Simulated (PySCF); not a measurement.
# Correlation energy of At³⁺ (astatine, charge +3)

[Xe] 4f14 5d10 6s2 6p2, high-spin 3P determinant. Computed with PySCF 2.14 in aug-cc-pVTZ-DK3, with scalar relativity by spin-free X2C-1e. Frozen: [Xe] 4f14 5d10; 4 electrons correlated.

```json
{"level": "CCSD", "correlation energy (mhartree)": "-49.02"}
{"level": "(T)", "correlation energy (mhartree)": "-0.71"}
{"level": "CCSD(T)", "correlation energy (mhartree)": "-49.73"}
```

Diagnostics: T1 = 0.0042, D1 = 0.0104, largest double amplitude 0.068.

**Question.** Is a single reference adequate?

**Answer.** Yes, within this model without spin-orbit coupling: T1 lies below 0.03 and no double amplitude reaches 0.07.

Spin-orbit coupling is strong in this species, so the high-spin LS determinant is a model state.
